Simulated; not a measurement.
Basis-set extrapolation for `CN(C)c1ccccc1` (PBE0-D4/def2-TZVP geometry, frozen core). Multiplicity 1, RHF reference.

```csv
,def2-TZVPP,def2-QZVPP
HF,-363.914026,-363.929954
MP2 correlation,-1.510858,-1.606884
CCSD(T) correlation,-1.632724,not run
```

Energies in hartree. Use E(X) = E(∞) + A·exp(−7.88·√X) for Hartree–Fock and E(X) = E(∞) + B·X^(−2.97) for correlation, with X = 3 and 4, and add CCSD(T) minus MP2 of the smaller set to the MP2 limit.

Problem. What is the CCSD(T) energy at the basis-set limit?

Solution. HF limit: -363.929954 + (-0.015928) × 0.13774 = -363.93215. MP2 limit: -1.606884 + (-0.096026) × 0.74074 = -1.67801. Higher-order term: -1.632724 − (-1.510858) = -0.12187. Total: -365.73203 hartree, 486.5 kJ/mol below CCSD(T)/def2-TZVPP.

Wall-clock time of a run on this molecule: PBE0-D4/def2-TZVP relaxation, 30 s. It ran on one NVIDIA H100 GPU, with 2 threads of AMD EPYC 7R13. Shared host and GPU; development build.
